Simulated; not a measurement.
`C[Se][SiH2]O` and `C[SiH2][Se]C` differ in one atom or group.

PBE0-D4/def2-TZVP geometries, multiplicity 1. Each molecule was computed in one conformer, which needn't be the lowest.

Scalar relativity is left out up to krypton. Spin–orbit coupling is left out; it splits and shifts lone-pair levels of the heavy atoms by tenths of an eV.

```json
{"property": "HOMO energy (PBE/def2-TZVPP) / eV", "`C[Se][SiH2]O`": "-5.54"}
{"property": "size of the dipole moment (ωB97M-V/def2-TZVPP) / D", "`C[Se][SiH2]O`": "2.35"}
{"property": "LUMO energy (PBE/def2-TZVPP) / eV", "`C[Se][SiH2]O`": "-0.89"}
{"property": "HOMO–LUMO gap (ωB97M-V/def2-TZVPP) / eV", "`C[Se][SiH2]O`": "10.51"}
{"property": "HOMO energy (ωB97M-V/def2-TZVPP) / eV", "`C[Se][SiH2]O`": "-8.82"}
{"property": "HOMO–LUMO gap (B3LYP/def2-TZVPP) / eV", "`C[Se][SiH2]O`": "6.16"}
```

Problem. Give the same properties after the change, and the shifts. (Estimate.)

Solution. Computed: 
```
                                          property  `C[SiH2][Se]C`  shift
                 HOMO energy (PBE/def2-TZVPP) / eV           -5.33   0.21
size of the dipole moment (ωB97M-V/def2-TZVPP) / D            1.82  -0.53
                 LUMO energy (PBE/def2-TZVPP) / eV           -0.73   0.16
           HOMO–LUMO gap (ωB97M-V/def2-TZVPP) / eV           10.52   0.01
             HOMO energy (ωB97M-V/def2-TZVPP) / eV           -8.62   0.20
             HOMO–LUMO gap (B3LYP/def2-TZVPP) / eV            6.14  -0.02
```

With PBE0 the HOMO rises by 0.20 eV and the LUMO rises by 0.15 eV, so the gap narrows by about 0.05 eV. PBE moves the HOMO by 0.21 eV and ωB97M-V by 0.20 eV. Dipoles are sizes alone; their direction can turn.

B3LYP here is the variant with VWN-RPA as its local correlation; programs differ in this.

Positive LUMOs are unbound, so they and the gaps depend on the basis.

Wall-clock times of runs on species here (10 to 12 atoms): PBE0-D4/def2-TZVPP single point (2 runs), 2.2 to 2.5 s each; B97M-V/def2-TZVPP single point, 6 s; wB97M-V/def2-TZVPP single point (2 runs), 8 to 9.5 s each; PBE0-D4/def2-TZVP relaxation (2 runs), 18 to 55 s each; PBE0-D4/def2-TZVP vibrational analysis, 2.3 min. They ran on 4 threads of Arm Neoverse V2 (where recorded). Some hosts were shared with other jobs. The program was a development build.
